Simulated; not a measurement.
Wavefunction ladder for `C[O][Ga]([O]C)[O]C`

```xyz
16

C    -1.097   -1.047    2.342
O     0.063   -0.655    1.641
Ga    0.000    0.000    0.000
O     1.493    0.471   -0.821
C     2.760    0.344   -0.215
O    -1.556    0.186   -0.818
C    -1.663    0.703   -2.127
H    -1.027   -2.108    2.602
H    -2.019   -0.897    1.770
H    -1.175   -0.473    3.271
H     3.391   -0.315   -0.821
H     3.242    1.326   -0.164
H     2.715   -0.067    0.800
H    -2.295    1.597   -2.117
H    -2.135   -0.040   -2.777
H    -0.696    0.974   -2.565
```

Total charge 0; spin multiplicity 1. Correlated methods include outer-core shells of Ga, which these sets cover unevenly. Scalar relativity is left out up to krypton. The structure was optimised at the PBE0-D4/def2-TZVP level. It is one conformer, not always the lowest. Frozen core, restricted reference.

```json
{"basis": "def2-SVP", "HF (Eh)": "-2266.21430", "MP2 corr.": "-1.19160", "CCSD corr.": "-1.23692", "(T)": "-0.03378", "CCSD(T) total": "-2267.48500"}
{"basis": "def2-TZVPP", "HF (Eh)": "-2266.87514", "MP2 corr.": "-1.45996", "CCSD corr.": "-1.49224", "(T)": "-0.05759", "CCSD(T) total": "-2268.42497"}
{"basis": "def2-QZVPP", "HF (Eh)": "-2266.93267", "MP2 corr.": "-1.79698", "CCSD corr.": "–", "(T)": "–", "CCSD(T) total": "–"}
```

Wall times of runs on this molecule (16 atoms): PBE0-D4/def2-SVP single point, 4.3 s on 2 threads; PBE0-D4/def2-TZVP vibrational analysis, 2.2 min on one NVIDIA H100 GPU, with 2 threads. The processor was AMD EPYC 7R13. The hosts and some GPUs were shared, and the program was a development build.
